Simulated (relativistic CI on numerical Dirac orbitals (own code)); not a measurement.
## Forbidden transitions in Es87+

Method of calculation: Dirac-Coulomb-Breit CI, KLI orbitals optimised for each configuration, model QED (radiative potential, 1s self-energy scaled to tabulated hydrogen-like ionisation energies), unscaled Slater integrals (own radial code, finite nucleus).

CI space (outside the closed core [Ne]): 3s2, 3s 3p, 3p2, 3s 3d, 3d2, 3p 3d, 3p 4s, 3s 4s, 3d 4s, 3s 4p, 3s 4d, 3s 4f, 3s 5s, 3s 5p, 4s2, 3s 5d, 3s 5f, 3s 5g, 3s 6s, 3s 6p, 3s 6d. Levels of other configurations are missing.

| λ vac (Å) | Lower | Upper | Type | A (s⁻¹) | log gf |
| --- | --- | --- | --- | --- | --- |
| 5.8786 | 3s 3p 3P°_0 [2] | 3p 3d 3F°_2 [11] | E2 | 2.94e+09 | -4.12 |
| 5.9479 | 3s 3p 3P°_1 [3] | 3p 3d 3F°_2 [11] | E2 | 4.13e+09 | -3.96 |
| 7.9684 | 3s 3p 3P°_0 [2] | 3s 3p 3P°_2 [5] | E2 | 8.22e+08 | -4.41 |
| 8.0963 | 3s 3p 3P°_1 [3] | 3s 3p 3P°_2 [5] | E2 | 1.19e+09 | -4.23 |
| 8.0963 | 3s 3p 3P°_1 [3] | 3s 3p 3P°_2 [5] | M1 | 1.57e+10 | -3.11 |

Terms are leading LS components. Brackets give the number of a level in order of energy, since labels repeat. The list gives strong lines, with weight on those to low levels. Levels whose partners in the same complex of configurations lie outside the list can be far off, and so can their lines. Rates are taken at the computed energies, electric ones in the length gauge.

At this charge energies of transitions that change n are usually good to better than 1 %, and those within a shell (Δn = 0) to a few per cent.

(1) From the table, what is the radiative lifetime of 3s 3p 3P°_2?

Results:

(1) The listed rates from this level add up to about 1.77e+10 s⁻¹, 100 % of its decay; with all channels τ = 5.63e-11 s.

LS names give the leading component of a level, which can be under half, so a name can repeat, a term be missing and a line seem to break the LS rules.

The calculation behind this took 1.4 s of wall time on one thread (processor not recorded).
